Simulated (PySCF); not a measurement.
UHF on Pa(3+) (protactinium, charge +3)

Configuration: [Rn] 5f2, one real determinant. Computed with PySCF 2.14 in cc-pVTZ-X2C (11s10p8d6f3g1h, 161 functions), with scalar relativity by spin-free X2C-1e.

- Total energy: -27201.654602 hartree
- One-electron energy: -36871.5915 hartree
- Hartree (Coulomb) energy: 10138.1118 hartree
- Exchange energy: -468.1749 hartree
- ⟨S²⟩: 2.0038
- ⟨L²⟩: 24.053
- Sum of ⟨r⟩: 46.50 bohr
- Sum of ⟨r²⟩: 52.27 bohr²
- Traceless quadrupole moment −½Σ⟨3z² − r²⟩ along its main axis: -0.499 e·bohr²
- Langevin diamagnetic susceptibility: -41.4 ×10⁻⁶ cm³/mol

```csv
shell,electrons,mean orbital energy (hartree),spread (hartree),"rms radius, mean of both spins (bohr)"
1s α,1,-4161.59671,0,0.0155
1s β,1,-4161.59670,0,0.0155
2s β,1,-781.87757,0,0.0629
2s α,1,-781.87744,0,0.0629
2p β,3,-657.64826,0.00241,0.0592
2p α,3,-657.64808,0.00237,0.0592
3s α,1,-200.35805,0,0.160
3s β,1,-200.34739,0,0.160
3p α,3,-165.15134,0.00584,0.165
3p β,3,-165.13900,0.01198,0.165
3d α,5,-131.60632,0.00666,0.152
3d β,5,-131.59308,0.01138,0.152
4s α,1,-52.93916,0,0.346
4s β,1,-52.93218,0,0.346
4p α,3,-41.18992,0.01525,0.371
4p β,3,-41.18365,0.01829,0.371
4d α,5,-28.35399,0.01393,0.390
4d β,5,-28.34688,0.02014,0.390
4f α,7,-14.90508,0.04513,0.391
4f β,7,-14.88666,0.02239,0.391
5s α,1,-12.81665,0,0.726
5s β,1,-12.77624,0,0.726
5p α,3,-9.10009,0.01187,0.813
5p β,3,-9.04097,0.04271,0.813
5d α,5,-4.78334,0.05681,0.969
5d β,5,-4.68273,0.05477,0.969
6s α,1,-2.87438,0,1.62
6s β,1,-2.80885,0,1.62
6p α,3,-1.85763,0.00750,1.93
6p β,3,-1.80520,0.03979,1.93
5f α,2,-1.12497,0.00536,1.59
```

⟨L²⟩ = 24.05 against 30 for a pure H term, so this real determinant mixes terms. Spin-orbit coupling, absent here, splits the open shell strongly.

Densities and radii are taken from the X2C orbitals without a picture-change correction, which distorts them close to the nucleus.

Spin-orbit constants ζ (cm⁻¹) from the X2C one-electron operator on these orbitals: bare nucleus, nucleus screened by l(l+1)(2l+1)/3 electrons, and screened by the Breit-Pauli mean field of the electrons.

```tsv
shell	bare	screened nucleus	mean field
2p	17320000	16940000	n/a
3p	4023000	3935000	n/a
3d	606500	539800	n/a
4p	1042000	1019000	n/a
4d	144200	128300	n/a
4f	33640	23290	n/a
5p	231300	226200	n/a
5d	25640	22830	n/a
5f	2591	1794	n/a
6p	38880	38030	n/a
```

To first order the Landé constant is A = 896.9 cm⁻¹, so the lowest level has J = 4 and lies 0.667 eV below the centre of the term. This holds in LS coupling only.

The PySCF run behind this took 8.4 s of wall time on 2 threads of Arm Neoverse N1. The host was shared with other jobs. Work shared with other runs, such as the integrals, isn't counted.
